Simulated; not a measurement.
Reactions of C₃H₆ClFSi, SMILES `C=C(CCl)[SiH2]F`.

Program: an electronic-structure code. Geometries: PBE0-D4/def2-TZVP. ΔE: electronic, gas phase. CBS: MP2 limit from def2 TZ/QZ plus the TZ coupled-cluster correction, frozen cores. This one scheme is used for every species. DFT in def2-TZVPP. B3LYP here is the variant with VWN-RPA as its local correlation; programs differ in this. For Se outer-core shells are correlated without core-valence functions, which leaves a few kJ/mol of doubt a bond. Scalar relativity is left out up to krypton. Each species was taken in one conformer, which may not be the lowest.

| reaction | B3LYP-D4 (kJ/mol) | HF/CBS(def2) (kJ/mol) | PBE0-D4 (kJ/mol) | ωB97X-V (kJ/mol) |
| --- | --- | --- | --- | --- |
| `C=C(CCl)[SiH2]F` + `BNC` → `BN(C)[SiH2]F` + `C=CCCl` | -48 | -62 | -44 | -48 |
| `C=C(CCl)[SiH2]F` → `C=C(F)CCl` + `[SiH2]` | 425 | 420 | 433 | 436 |
| `C=C(CCl)[SiH2]F` + `N[Si](O)(O)F` → `O[Si](O)(F)N[SiH2]F` + `C=CCCl` | -75 | -90 | -71 | -74 |
| `C=C(CCl)[SiH2]F` + H–F → `C=C(F)CCl` + `F[SiH3]` | 64 | 47 | 68 | 61 |
| `C=C(CCl)[SiH2]F` + H₂O → `C=C(O)CCl` + `F[SiH3]` | 52 | 41 | 53 | 50 |
| `C=C(CCl)[SiH2]F` + CH₃NH₂ → `CN[SiH2]F` + `C=CCCl` | -72 | -85 | -68 | -71 |
| `C=C(CCl)[SiH2]F` + `CBO` → `CBO[SiH2]F` + `C=CCCl` | -101 | -130 | -92 | -99 |
| `C=C(CCl)[SiH2]F` + H₂Se → `C=C([SeH])[SiH2]F` + `CCl` | 2 | 6 | 2 | 6 |
| `C=C(CCl)[SiH2]F` + CH₄ → `C=C(C)[SiH2]F` + `CCl` | 13 | 2 | 11 | 11 |
| `C=C(CCl)[SiH2]F` + CH₃OH → `CO[SiH2]F` + `C=CCCl` | -112 | -134 | -103 | -110 |

Problem. Give the CCSD(T)/CBS values in the same order. (Estimate.)

Solution. The program gave: -52, 441, -75, 80, 65, -72, -102, 3, 12, -111 kJ/mol.

Largest T1 diagnostic: 0.014, for `[SiH2]`.

Wall times of runs on species here (2 to 12 atoms): PBE0-D4/def2-TZVPP single point (23 runs), 0.15 to 12 s each on 2 to 4 threads, plus one NVIDIA H100 GPU for 2 of the runs; PBE0-D4/def2-TZVP vibrational analysis (17 runs), 0.8 s to 6.2 min each on 2 to 4 threads. They ran on various AMD EPYC, Arm Neoverse and Intel Xeon processors (where recorded). Some hosts and some GPUs were shared, so the times are rough. The program was a development build.
